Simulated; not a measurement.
The same ligand exchange along the group C, Si, Ge.

Program: an electronic-structure code. Geometries: PBE0-D4/def2-TZVP. ΔE: electronic, gas phase. CCSD(T)/CBS adds triple-zeta CCSD(T) − MP2 to the extrapolated MP2 energy (def2 sets, frozen cores). This one scheme is used for every species. Functionals use def2-TZVPP. For Ge outer-core shells are correlated without core-valence functions, which leaves a few kJ/mol of doubt a bond. Scalar relativity is left out up to krypton. One conformer a species, not always the lowest.

```csv
reaction,ωB97X-V (kcal/mol),CCSD/CBS(def2) (kcal/mol),ωB97M-V (kcal/mol),CCSD(T)/CBS(def2) (kcal/mol)
`COCF` + `BO` → `BOCF` + CH₃OH,5.8,5.2,5.9,5.5
`F[SiH2]O[SiH3]` + `BO` → `BO[SiH2]F` + `O[SiH3]`,6.9,6.8,6.9,6.8
`[F][GeH2][O][GeH3]` + `BO` → `B[O][GeH2][F]` + `[OH][GeH3]`,4.5,4.6,4.5,4.7
```

Largest T1 diagnostic: 0.014, for `BO`.

Wall times of runs on species here: PBE0-D4/def2-TZVP vibrational analysis (9 runs), 11 s to 2.1 min each. They ran on 2 to 4 threads of Arm Neoverse V1 or Intel Xeon 6975P-C (where recorded). Some shared hosts; development build.
